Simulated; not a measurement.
Cu(CO)(OH) (CHCuO₂), relaxed as a singlet with RKS PBE0-D4/def2-TZVP, starting from the GFN2-xTB geometry. Force threshold 0.02 eV/Å.

Start:

```xyz
5

Cu    0.1266   -0.0320   -0.1292
C    -0.5718   -0.9790    1.1240
O    -1.0405   -1.6006    1.9557
O     0.8241    0.8525   -1.3535
H     0.6616    1.7591   -1.5970
```

| step | energy (eV) | largest force component (eV/Å) | SCF passes |
| --- | --- | --- | --- |
| 1 | -49778.6304 | 2.660 | 18 |
| 2 | -49778.7296 | 1.478 | 24 |
| 3 | -49778.7824 | 0.296 | 25 |
| 4 | -49778.7887 | 0.174 | 25 |
| 5 | -49778.7957 | 0.207 | 24 |
| 6 | -49778.7993 | 0.045 | 24 |
| 7 | -49778.7994 | 0.026 | 25 |
| 8 | -49778.7994 | 0.002 | 25 |

Force components are those of the run's own axes.

End:

Cartesian coordinates in Å:
```
Cu 0.131 -0.031 -0.136
C -0.593 -1.008 1.161
O -1.063 -1.613 1.988
O 0.899 0.870 -1.447
H 0.626 1.781 -1.566
```

By distances, no bond broke or formed. The bond that changes most is Cu1–O4, from 1.66 to 1.77 Å (atoms count from 1).

No frequencies were taken in this run, so the end may be a saddle point.

Hardware: 4 threads of Intel Xeon on a shared host. Wall time 23 s.
